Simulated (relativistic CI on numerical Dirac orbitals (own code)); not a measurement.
**Slater and spin-orbit integrals, Ts XVIII**

Computed by Dirac-Coulomb-Breit CI, KLI orbitals optimised for each configuration, a model potential for QED, unscaled Slater integrals (own radial code, finite nucleus).

Slater integrals F^k, G^k are unscaled and averaged over j, outside the closed core [Xe] 4f14 5d10; ζ comes from projecting the Hamiltonian with its Breit term on Σ l·s of the shell.

- 5f14 6s2 6p5 6d: ζ(6p) = 437330, F^2(6p,6d) = 98795, G^1(6p,6d) = 109890, G^3(6p,6d) = 71596, ζ(6d) = 30604 cm⁻¹; <r>(6p) = 0.9383, <r^2>(6p) = 0.9826, <r>(6d) = 1.116, <r^2>(6d) = 1.384 (bohr units).
- 5f14 6s2 6p5 6f: ζ(6p) = 440490, F^2(6p,6f) = 75095, G^2(6p,6f) = 48681, G^4(6p,6f) = 34897, ζ(6f) = 4152.3 cm⁻¹; <r>(6p) = 0.937, <r^2>(6p) = 0.9801, <r>(6f) = 1.355, <r^2>(6f) = 2.052 (bohr units).
- 5f14 6s 6p6 6d: G^2(6s,6d) = 60726, ζ(6d) = 30226 cm⁻¹; <r>(6s) = 0.7997, <r^2>(6s) = 0.7097, <r>(6d) = 1.115, <r^2>(6d) = 1.38 (bohr units).

Averages of the first 10 configurations, taken without configuration mixing, which lowers the lowest level and can move excited configurations by several eV; other configurations of the list can lie among them:

```csv
Configuration,Parity,States,Average energy above the lowest level (eV)
5f14 6s2 6p6,even,1,0.0
5f14 6s2 6p5 6d,odd,60,99.2
5f14 6s2 6p5 6f,even,84,180.3
5f14 6s 6p6 6d,even,20,207.3
5f13 6s2 6p6 5g,odd,252,214.6
5f14 6s2 6p5 7s,odd,12,136.3
5f13 6s2 6p6 6d,odd,140,143.4
5f14 6s2 6p5 6g,odd,108,249.2
5f14 6s 6p6 6f,odd,28,289.1
5f14 6s2 6p5 5g,odd,108,171.5
```

Run time: the calculation behind this needed 1.5 s of wall time on one thread of Arm Neoverse V1. The host was shared with other jobs.
